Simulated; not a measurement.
Values are calculated unless marked as measured or tabulated.
Pu3+, 91 electrons, occupied as [Rn] 5f5.

Level of theory: scalar-relativistic Kohn-Sham, PBEsol, spin-polarised, spherical densities, point nucleus; open shells are filled with parallel spins first (spin-orbit coupling, left out, can overturn this in heavy ions) (a radial shooting solver on a logarithmic mesh with Libxc functionals).

Energy parts (eV):
part                       energy
total                  -804439.45
kinetic                 956491.65
electron-nucleus      -2043876.43
Hartree                 296091.61
exchange-correlation    -13146.28

Orbitals (lengths in bohr, moments of r in powers of bohr; r(max) is where P^2 peaks):
| orbital | occ. | eigenvalue (eV) | <r^4> | <r^2> | r(max) |
|---|---|---|---|---|---|
| 1s down | 1 | -122398.6 | 1.738e-07 | 0.0002456 | 0.007798 |
| 1s up | 1 | -122398.6 | 1.738e-07 | 0.0002456 | 0.007798 |
| 2s up | 1 | -23095.70 | 0.00002357 | 0.003661 | 0.04667 |
| 2s down | 1 | -23095.69 | 0.00002357 | 0.003661 | 0.04667 |
| 2p up | 3 | -19028.85 | 0.00002200 | 0.003317 | 0.04016 |
| 2p down | 3 | -19028.83 | 0.00002200 | 0.003317 | 0.04016 |
| 3s up | 1 | -5891.145 | 0.0008309 | 0.02346 | 0.1323 |
| 3s down | 1 | -5890.627 | 0.0008308 | 0.02346 | 0.1323 |
| 3p up | 3 | -4769.071 | 0.001010 | 0.02541 | 0.1357 |
| 3p down | 3 | -4768.529 | 0.001010 | 0.02541 | 0.1357 |
| 3d up | 5 | -3831.936 | 0.0007817 | 0.02119 | 0.1110 |
| 3d down | 5 | -3831.509 | 0.0007815 | 0.02119 | 0.1110 |
| 4s up | 1 | -1539.019 | 0.01661 | 0.1078 | 0.2943 |
| 4s down | 1 | -1538.663 | 0.01661 | 0.1078 | 0.2943 |
| 4p up | 3 | -1173.044 | 0.02338 | 0.1267 | 0.3158 |
| 4p down | 3 | -1172.737 | 0.02337 | 0.1267 | 0.3158 |
| 4d up | 5 | -817.3470 | 0.02918 | 0.1379 | 0.3186 |
| 4d down | 5 | -817.0095 | 0.02915 | 0.1379 | 0.3186 |
| 4f up | 7 | -444.3513 | 0.03246 | 0.1354 | 0.2754 |
| 4f down | 7 | -443.8351 | 0.03236 | 0.1353 | 0.2755 |
| 5s up | 1 | -365.6913 | 0.2918 | 0.4567 | 0.6082 |
| 5s down | 1 | -363.9777 | 0.2894 | 0.4548 | 0.6075 |
| 5p up | 3 | -251.4498 | 0.4858 | 0.5838 | 0.6775 |
| 5p down | 3 | -249.2033 | 0.4809 | 0.5808 | 0.6762 |
| 5d up | 5 | -134.5420 | 0.9792 | 0.8062 | 0.7633 |
| 5d down | 5 | -131.7738 | 0.9716 | 0.8020 | 0.7610 |
| 6s up | 1 | -76.5829 | 6.676 | 2.167 | 1.284 |
| 6s down | 1 | -73.7772 | 6.919 | 2.201 | 1.288 |
| 6p up | 3 | -48.6362 | 15.29 | 3.240 | 1.533 |
| 6p down | 3 | -46.4865 | 16.28 | 3.333 | 1.545 |
| 5f up | 5 | -29.5023 | 7.709 | 1.977 | 0.9815 |
| 5f down | 0 | -26.6650 | 8.969 | 2.091 | 0.9796 |
| 6d up | 0 | -23.1962 | 68.84 | 6.686 | 2.091 |
| 7s up | 0 | -22.7190 | 168.5 | 10.99 | 2.915 |
| 6d down | 0 | -22.0445 | 76.82 | 7.051 | 2.134 |
| 7s down | 0 | -22.0028 | 179.1 | 11.33 | 2.965 |

The highest occupied level is 5f up at -29.502 eV. Spin moment in Bohr magnetons: 5. The density falls to 0.001 e/bohr^3 at r = 3.51 bohr.

Timing: the calculation behind this took 0.52 s (wall time) on one thread (processor not recorded).
